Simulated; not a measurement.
MgMeEt (C₃H₈Mg). The state is a triplet with charge 0. Geometry PBE-D4/def2-SVP, that of the neutral singlet; atoms count from 1.

```xyz
12

Mg   -0.137   -0.869   -0.170
C    -1.188   -2.324   -1.282
H    -1.011   -2.222   -2.376
H    -2.287   -2.256   -1.127
H    -0.887   -3.357   -1.003
C     0.910    0.618    0.936
C     0.539    2.080    0.623
H     2.003    0.464    0.775
H     0.757    0.415    2.022
H     1.116    2.816    1.229
H     0.722    2.343   -0.442
H    -0.535    2.293    0.816
```

At PBE0-D4/def2-TZVP a singlet of charge 0 lies 3.77 eV below the triplet at the same geometry.

**Question.** Estimate the Mulliken populations from the PBE0/def2-TZVP orbitals of the program.

**Answer.** 
```
atom  charge (e)  spin (α − β)
 Mg1       -0.12          1.03
  C2       -0.52          0.38
  H3        0.15          0.01
  H4        0.15          0.01
  H5        0.15          0.01
  C6       -0.20          0.49
  C7       -0.39         -0.01
  H8        0.16          0.01
  H9        0.16          0.01
 H10        0.15          0.05
 H11        0.15          0.01
 H12        0.15          0.01
```
Mulliken values depend strongly on the basis.

**Question.** Where does the spin sit?

**Answer.** Summed by element: Mg 1.03, C 0.86, H 0.11, of 2 unpaired in all. Largest on single atoms: Mg1 1.03, C6 0.49, C2 0.38.

**Question.** And the Mayer bond orders between heavy atoms (over 0.3)?

**Answer.** C6–C7 1.04 (1.54 Å).
